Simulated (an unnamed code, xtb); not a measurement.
## Isomers of CH3B2ClF+ in order of energy

4 gas-phase structures of CH3B2ClF+, found in a search over its isomers (lower ones may exist). Each was relaxed with GFN2-xTB; where two conformers were screened, the lower at r2SCAN-D4/def2-SVP is listed:

A. a singlet given by its coordinates
B. `[BH+]CB(F)Cl`, a singlet
C. a singlet given by its coordinates
D. `F[B+]CBCl`, a singlet

C (Å):

```xyz
8

C    -1.6359   -0.0259   -0.3186
B    -2.7712   -0.0639    0.8604
B    -0.3673    0.6744    0.0091
Cl    0.9052    1.4500    0.4394
F    -2.3708   -0.0201    2.0855
H    -3.9062   -0.1756    0.6139
H    -1.4760   -1.0939   -0.5187
H    -2.1040    0.3651   -1.2272
```

Close contacts (Å): C1–B2 1.64, C1–B3 1.49, B2–F5 1.29, B3–Cl4 1.55, C1–H7 1.10, C1–H8 1.09, B2–H6 1.17.

A (Å):

```xyz
8

C    -2.3063    0.5060    0.4369
B    -2.0210   -0.8762   -0.2584
B    -0.7693    0.7769    0.5464
Cl   -0.2710   -0.9186   -0.0396
F     0.1009    1.6796    0.7479
H    -2.9225    1.2423   -0.0870
H    -2.8397    0.4250    1.3911
H    -2.6350   -1.6888   -0.8158
```

Close contacts (Å): C1–B2 1.57, C1–B3 1.56, B2–Cl4 1.76, B3–Cl4 1.86, B3–F5 1.27, C1–H6 1.09, C1–H7 1.10, B2–H8 1.16.

Make a reasoned guess at their ranking by r2SCAN-D4/def2-SVP single-point energy.

Calculated order at r2SCAN-D4/def2-SVP: C (0.0), A (2.8), D (5.3), B (10.1) kcal/mol.

Energies above the lowest of each column, in kcal/mol; the last columns are at B3LYP/6-31G* geometries (a dash: not run or not comparable):

```
structure  GFN2-xTB  HF/STO-3G  r2SCAN-D4/def2-SVP  B3LYP/6-31G*  CCSD(T)/def2-SVP + ΔMP2/def2-TZVPP
        C       0.0       18.2                 0.0           0.0                                 0.0
        A       7.7        0.0                 2.8           2.4                                 1.5
        D      15.7        3.0                 5.3           4.9                                 6.7
        B      28.5       21.2                10.1          11.2                                   –
```

CCSD(T)/def2-SVP + ΔMP2/def2-TZVPP puts C lowest of those it was run on; HF/STO-3G picks A. Flexible structures stand in one conformer each, not always the lowest. Frequencies (B3LYP/6-31G*) were run for A, C, D alone. ΔMP2 is the change of the MP2 energy from the smaller to the larger basis.

Over these structures GFN2-xTB departs from r2SCAN-D4/def2-SVP by 6.0 kcal/mol on average once a common shift is removed. The r2SCAN-D4/def2-SVP energy: about 5.9 s on a shared host (unnamed code, xtb 6.7.1 (Pople sets with spherical d functions)).

Hardware for the timed run behind this: one thread of AMD EPYC (Zen 3). The machine was shared with other jobs.
